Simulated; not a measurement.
A set of 12 reactions (group exchange), with CCSD(T)/CBS values in kJ/mol:

```tsv
reaction	ΔE
`C[N](C)[AlH][NH2]` + `C[SiH2]Cl` → `[NH2][AlH][CH2][SiH2]Cl` + `CNC`	65.8
`FCOC(F)F` + CH₄ → `CCOC(F)F` + H–F	-26.3
`O=C=N[SiH2]O` + `[SiH3][SnH3]` → `O[SiH2][SiH2][SnH3]` + `N=C=O`	103.0
`CB(F)C=O` + `OC(F)BCl` → `CB(F)BCl` + `O=CC(O)F`	3.1
`CO[B]([AlH2])[SiH3]` + `O/C=C\I` → `O/C=[CH]\[AlH2]` + `COB([SiH3])I`	-171.8
`C=C(F)[SiH2]O` + `[AlH3]` → `C=C(F)[SiH2][AlH2]` + H₂O	81.4
`CC[SiH2]N` + `[NH2][GeH2][S]CF` → `N[SiH2][S][GeH2][NH2]` + `CCCF`	-103.1
`CSB[TeH]` + `[InH3]` → `[InH2][BH][TeH]` + CH₃SH	73.4
`C[SiH2][SiH](C)F` + `FCCCl` → `C[SiH2]CCCl` + `C[SiH](F)F`	-251.3
`C#CC(F)(F)F` + `[Cl][SnH]([Cl])[Cl]` → `C#[C][Sn]([Cl])([Cl])[Cl]` + `FC(F)F`	-60.6
`BC(C)([SiH3])C#N` + `[AlH3]` → `B[C](C)([AlH2])[SiH3]` + `C#N`	-54.6
`BCOC#N` + `[CH3][AlH2]` → `B[CH2][AlH][CH3]` + `N#CO`	-125.5
```

Isolated molecules relaxed with PBE0-D4/def2-TZVP; ΔE leaves out vibrations. CCSD(T)/CBS adds triple-zeta CCSD(T) − MP2 to the extrapolated MP2 energy (def2 sets, frozen cores). This one scheme is used for every species. Double bonds are as drawn, so ΔE can hold a change between cis and trans. DFT in def2-TZVPP. B3LYP here is the variant with VWN-RPA as its local correlation; programs differ in this. Elements past krypton have def2 core potentials. For Ge, I, In, Sn, Te outer-core shells are correlated without core-valence functions, which leaves a few kJ/mol of doubt a bond. Scalar relativity is left out up to krypton. One conformer a species, not always the lowest. Close contacts that the SMILES don't draw, and that count in the energies: H···Al 2.01 Å in `B[C](C)([AlH2])[SiH3]`.

(1) Give the mean, mean absolute and largest difference (level minus CCSD(T)/CBS, kJ/mol) for: PBE-D4, r2SCAN-D4, B3LYP-D4, ωB97X-V, ωB97M-V, B2PLYP, r2SCAN, B3LYP, MP2/def2-TZVPP, CCSD(T)/def2-TZVPP, SCS-MP2/def2-QZVPP, HF/CBS(def2), MP2/CBS(def2), CCSD/CBS(def2). (Estimate.)

The largest T1 diagnostic in the set is 0.018, for `N=C=O` (customary mark 0.02).

CCSD(T)/CBS is a level of theory with its own doubt, and the functionals carry their triple-zeta basis error, so these figures describe this set and don't rank the functionals.

## Answers

(1) The calculation gave: 
```
             level  mean  mean absolute  largest
            PBE-D4   2.6           12.6     30.7
         r2SCAN-D4   3.3            6.5     17.0
          B3LYP-D4   7.2            7.2     15.2
           ωB97X-V   6.6            7.3     15.1
           ωB97M-V   4.6            5.6     12.4
            B2PLYP   6.6            7.0     13.3
            r2SCAN   3.8            6.6     17.9
             B3LYP  10.2           10.2     19.7
    MP2/def2-TZVPP  -0.4            6.7    -13.5
CCSD(T)/def2-TZVPP   2.0            2.2      6.0
SCS-MP2/def2-QZVPP   2.9            6.4     14.1
      HF/CBS(def2)  13.9           16.4     41.0
     MP2/CBS(def2)  -2.4            6.6    -16.9
    CCSD/CBS(def2)   1.4            2.0      5.2
```

Wall-clock times of runs on species here (2 to 15 atoms): PBE-D4/def2-TZVPP single point (47 runs), 0.2 to 4.6 s each on 2 to 4 threads, plus one NVIDIA H100 GPU for one of the runs; B3LYP-D4/def2-TZVPP single point (47 runs), 0.25 to 11 s each on 2 to 4 threads, plus one NVIDIA H100 GPU for one of the runs; B97M-V/def2-TZVPP single point (37 runs), 0.45 to 16 s each on 2 to 4 threads; CCSD(T)/def2-QZVPP single point (12 runs), 0.75 s to 6.2 min each on 2 to 4 threads, plus one NVIDIA H100 GPU for 2 of the runs; PBE0-D4/def2-TZVP relaxation (47 runs), 0.76 s to 5.4 min each on 2 to 4 threads, plus one NVIDIA H100 GPU for 2 of the runs; PBE0-D4/def2-TZVP vibrational analysis (37 runs), 0.8 s to 6.5 min each on 2 to 4 threads. They ran on various AMD EPYC, Arm Neoverse and Intel Xeon processors (where recorded). Some hosts and some GPUs were shared, so the times are rough. The program was a development build.
